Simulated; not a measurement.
Ionisation ladder of americium, from Am to Am10+. Each ion is in the ground configuration listed by NIST, and IE = E(next ion) - E(this ion). All-electron calculation, scalar-relativistic Kohn-Sham, BLYP, spin-unpolarised, spherical densities, point nucleus. Program: a radial shooting solver on a logarithmic mesh with Libxc functionals.

species  configuration  IE, Delta-SCF (eV)  -e(HOMO) (eV)  HOMO  <r> HOMO (bohr)  IE, NIST (eV)       kind  error (eV)
Am        [Rn] 5f7 7s2               6.365          2.301    5f             1.37          5.974       exp.      +0.392
Am+       [Rn] 5f7 7s1              11.994          8.617    5f             1.35           11.7  semi-emp.      +0.294
Am2+          [Rn] 5f7              22.508         15.901    5f             1.33           21.7  semi-emp.      +0.808
Am3+          [Rn] 5f6              36.802         29.342    5f             1.25           36.8  semi-emp.      +0.002
Am4+          [Rn] 5f5              52.540         44.405    5f             1.19             50     theory      +2.540
Am5+          [Rn] 5f4              69.486         60.776    5f             1.14             68     theory      +1.586
Am6+          [Rn] 5f3              98.104         78.273    5f             1.10             95     theory      +3.104
Am7+      [Hg] 5f3 6p5              112.50         93.897    5f             1.08            110     theory        +2.5
Am8+      [Hg] 5f3 6p4              127.24         110.01    5f             1.06            125     theory        +2.2
Am9+      [Hg] 5f3 6p3              142.31         126.58    5f             1.05            141     theory        +1.3
Am10+     [Hg] 5f3 6p2              154.00         143.59    5f             1.03            163     theory        -9.0

Reference values: NIST Atomic Spectra Database (exp. = measured, semi-emp. = semi-empirical, theory = theoretical value adopted there). Errors are taken from the NIST values before rounding. The ionisation energy per charge of the ion left behind rises most, in proportion, at Am2+ ([Rn] 5f7), from 5.997 to 7.503 eV. Against the entries that are not theoretical the mean signed error is +3.2 % and the largest +6.6 %. Spin polarisation and multiplet splitting are left out, so open shells lie too high by an amount that depends on their filling. Spin-orbit splitting is averaged out at the scalar-relativistic level.

Beside tabulated values, note that spin-unpolarised runs miss the spin-polarisation part of the exchange energy of open shells, and scalar-relativistic runs lack spin-orbit coupling.

Cost: 12 timed runs behind this needed 0.17 to 3.7 s of wall time each (median 0.2 s), on one thread (processor not recorded).
